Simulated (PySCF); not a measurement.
A survey of ¹⁹F NMR shifts

PySCF calculation with GFN2-xTB structure and PBE0/pcSseg-1 with gauge-including orbitals; one averaged value for each set of equivalent atoms, no solvent, a single conformation, no relativistic terms.

Shieldings were converted by a linear fit to measured shifts: ¹⁹F: δ = 146.13 − 0.903σ +14.6 on sp3 carbon (rms 6.0 ppm, 223 shifts, 7.0 ppm with the 5 outliers that the fit left out vs CFCl3, solution or neat liquid). A few per cent of atoms miss by over 2 rms, more outside the fitted compound classes.

(1) Give the ¹⁹F shifts of `C#C[C@@H](F)CF`, `C#C[Si@@H](C)[C@H](F)C=O`.

(2) Order these by ¹⁹F shift, lowest first.
A. CC1C(F)=C1F
B. C=C1CC1(F)F
C. C#CC(=O)[C@H]([SiH3])CF
D. FCC#CCF
E. C=C/C(=C\[SiH3])C(=O)F
F. FC1(F)C=CC1

Results:

(1) 
```tsv
compound	environment	δ (ppm)
[CH:1]#[C:2][C@@H:3]([F:4])[CH2:5][F:6]	F4: fluorine on an sp3 carbon	-180.8
[CH:1]#[C:2][C@@H:3]([F:4])[CH2:5][F:6]	F6: fluorine on an sp3 carbon	-209.7
C#C[Si@@H](C)[C@H](F)C=O	fluorine on an sp3 carbon	-230.6
```

(2) C (-225.6 ppm, fluorine on an sp3 carbon), D (-216.9 ppm, fluorine on an sp3 carbon), A (-156.9 ppm, vinylic fluorine), B (-125.6 ppm, fluorine of a CF2 group), F (-105.6 ppm, fluorine of a CF2 group), E (23.8 ppm, fluorine bonded to C).

Cost: 8 timed runs behind this (PBE0/pcSseg-1 NMR shielding; inputs of 10 to 15 atoms) needed 8.8 s to 1.7 min of wall time each (median 25 s), on one thread of Arm Neoverse V1 or Intel Xeon at 2.5 GHz (where recorded). Some hosts were shared with other jobs, which can slow a run.
